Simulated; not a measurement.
Coulomb parameter of the 5f shell of the fermium ion Fm+ in the model configuration [Rn] 5f11 7s1 7p1, as a second difference U = [E(n + 1) + E(n - 1) - 2 E(n)] / (1)^2 with all orbitals relaxed. "Bare": the charge of the atom changes with n. "Screened": the 7p shell takes up the change at fixed total charge, which measures U(5f,5f) + U(7p,7p) - 2 U(5f,7p). Calculated with a radial shooting solver on a logarithmic mesh with Libxc functionals: scalar-relativistic Kohn-Sham, LDA (Slater exchange, Perdew-Wang correlation), spin-unpolarised, spherical densities, point nucleus.

case             configuration  E - E(n) (eV)
start        [Rn] 5f11 7s1 7p1          0.000
bare +1      [Rn] 5f12 7s1 7p1        -13.220
bare -1      [Rn] 5f10 7s1 7p1         26.964
screened +1      [Rn] 5f12 7s1         -9.752
screened -1  [Rn] 5f10 7s1 7p2         16.156

U(bare) = 13.744 eV, U(screened by 7p) = 6.404 eV, against the Slater integral F0(5f,5f) = 23.229 eV with frozen orbitals.

Run times: 5 timed runs behind this needed 0.22 to 0.24 s of wall time each (median 0.23 s), on one thread (processor not recorded).
